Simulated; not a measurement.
Vertical ionisation energy (eV) of eight silicon and germanium compounds: PBE beside PBE0, computed with an electronic-structure code for isolated molecules in the bases named; differences from unrounded values. The eight are the first of their class met in an unordered collection, after screening for sound electronic states; none was chosen by its value. Functionals give these values as differences of separate SCF runs (ΔSCF), EOM-CCSD as a root; each molecule has one DFT geometry for both levels.

```
molecule                                                           basis   PBE0    PBE  difference
------------------------------------------------------------  ----------  -----  -----  ----------
N-methyl-N-silylethenamine (C3H9NSi), SMILES C=CN(C)[SiH3]    def2-TZVPD   7.82   7.78       -0.04
ClH5OSi2, SMILES [SiH3][Si@@H](Cl)O                            def2-SVPD  10.23      ?           ?
C4H9NSi, SMILES N[SiH2]C1=CCC1                                 def2-SVPD   8.94      ?           ?
CH9NO2Si2, SMILES CN[SiH2]O[SiH2]O                             def2-SVPD   9.09      ?           ?
CHF₂NOSi, SMILES N([SiH](F)F)=C=O                              def2-SVPD  12.02  11.69       -0.34
ClFH5NSi2, SMILES N[SiH2][Si@H](F)Cl                           def2-SVPD   9.29   8.93       -0.36
chloro(methylsilyl)silane (CH7ClSi2), SMILES C[SiH2][SiH2]Cl   def2-SVPD   9.92   9.61       -0.31
GeH6O2Si, SMILES O[SiH2][GeH2][OH]                             def2-SVPD  10.16   9.80       -0.36
```

Q: Some entries are withheld; supply them. (An estimate is asked for; the answer gives what the named calculation found.)

A: 
- ClH5OSi2, SMILES [SiH3][Si@@H](Cl)O, PBE: 9.86
- ClH5OSi2, SMILES [SiH3][Si@@H](Cl)O, difference: -0.36
- CH9NO2Si2, SMILES CN[SiH2]O[SiH2]O, PBE: 8.83
- CH9NO2Si2, SMILES CN[SiH2]O[SiH2]O, difference: -0.26
- C4H9NSi, SMILES N[SiH2]C1=CCC1, PBE: 8.59
- C4H9NSi, SMILES N[SiH2]C1=CCC1, difference: -0.35

PBE lies below PBE0 in 8 and above it in 0 of the eight; the mean signed difference is -0.30 and the largest -0.36 eV.
